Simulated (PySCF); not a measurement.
# Electron correlation in Os (osmium, neutral)

[Xe] 4f14 5d6 6s1 6p1, one real determinant (an excited configuration). All numbers are calculated (PySCF 2.14, a scalar-relativistic core potential, in aug-cc-pwCVDZ-PP with ECP60MDF (6s6p5d3f, 70 functions)). Frozen: 5s2 5p6; 8 electrons correlated.

| level | correlation energy (mhartree) |
| --- | --- |
| CCSD | -133.85 |
| (T) | -3.94 |
| CCSD(T) | -137.79 |

Diagnostics: T1 = 0.0095, D1 = 0.0301, largest double amplitude 0.058.

The real determinant used has ⟨L²⟩ near 8 against 12 for a pure F term, so it mixes terms. Spin-orbit coupling, absent here, splits the open shell strongly.

Cost of the coupled-cluster step: roughly 21 core-seconds, for 8 correlated electrons.

The reference is one real determinant that mixes LS terms of this configuration.
